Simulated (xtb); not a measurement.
HClSi (SMILES [SiH]Cl), singlet, geometry from GFN2-xTB; GFN2-xTB with ALPB(water) (xtb).

Starting point, a job that works:

The xtb input:
```
$ xtb mol.xyz --gfn 2 --chrg 0 --uhf 0 --alpb water --json

# file mol.xyz
3

Si     0.79363529    -0.21555453     0.71731260
H      1.84239167    -0.41540957    -0.31289751
Cl    -0.76195798     0.20195136    -0.57232229
```

It converges to -6.77509 Eh.

Edit:
```diff
 # file mol.xyz
-3
+4
```

**Question.** What happens when this is run?

**Answer.** The first line of the XYZ file counts one atom too many. The program stops before any SCF cycle: `-1- Error: Atom number missmatch in xyz file`.

Edit:
```diff
 # file mol.xyz
-3
+2
-H      1.84239167    -0.41540957    -0.31289751
```

**Question.** What does the program do after this edit?

**Answer.** The line of atom 2 (H) was lost. The run ends without an error, but with the wrong result: -6.22921 Eh against -6.77509 Eh for the correct input (342.6 kcal/mol). Signs: gap 0.00 eV in place of 2.39 eV; gradient norm 0.028 Eh/bohr in place of 0.012 Eh/bohr.

Edit:
```diff
 # file mol.xyz
-3
+4
+Cl   -0.76195798    0.20195136   -0.57232229
```

**Question.** What does the program do after this edit?

**Answer.** The line of atom 3 was pasted twice. The program stops before any SCF cycle: `-1- Found *very* short distance of  0.000E+00 for Cl3-Cl4`.

Edit:
```diff
-$ xtb mol.xyz --gfn 2 --chrg 0 --uhf 0 --alpb water --json
+$ xtb mol.xyz --gfn 2 --chrg 1 --uhf 0 --alpb water --json
```

**Question.** What happens when this is run?

**Answer.** The charge was typed as 1. The run ends without an error, but with the wrong result: -6.38308 Eh against -6.77509 Eh for the correct input (246.0 kcal/mol). Signs: gap 2.00 eV in place of 2.39 eV; gradient norm 0.047 Eh/bohr in place of 0.012 Eh/bohr.
